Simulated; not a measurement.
The gradient vanishes at this geometry of CH5 (charge -1), reached from a start meant as [CH5]−, here a trigonal bipyramid (D3h): a planar CH3 with two axial H atoms at 1.70 Å from carbon.

```xyz
6

C      0.0000     0.0000     0.0000
H      0.0000     0.0000     1.0593
H      0.9174     0.0000    -0.5297
H      0.0000     1.7040     0.0000
H     -0.9174     0.0000    -0.5297
H      0.0000    -1.7040     0.0000
```
Charge -1, spin multiplicity 1.

**Question.** A frequency calculation with Hartree-Fock/def2-TZVPD, restricted follows. What does it show?

**Answer.** First-order saddle, 1572i cm⁻¹. Vibrational wavenumbers (cm⁻¹): 1572i, 815, 815, 1108, 1184, 1184, 1264, 1496, 1496, 3356, 3548, 3548. The lowest imaginary mode moves mainly H4, H6. Stepping along it and relaxing lowers the energy by 235.2 kJ/mol: it ends as a complex of CH4 + H (closest contact H3···H6 3.3 Å, total charge -1), and the point group is then C3v (saddle of order 2, 100i, 100i cm⁻¹). Further pushes lead 8.04 kJ/mol lower still, to a minimum (complex of CH4 + H (closest contact H···H 2.3 Å, total charge -1); C3v). Which piece holds the charge is not read from the run.
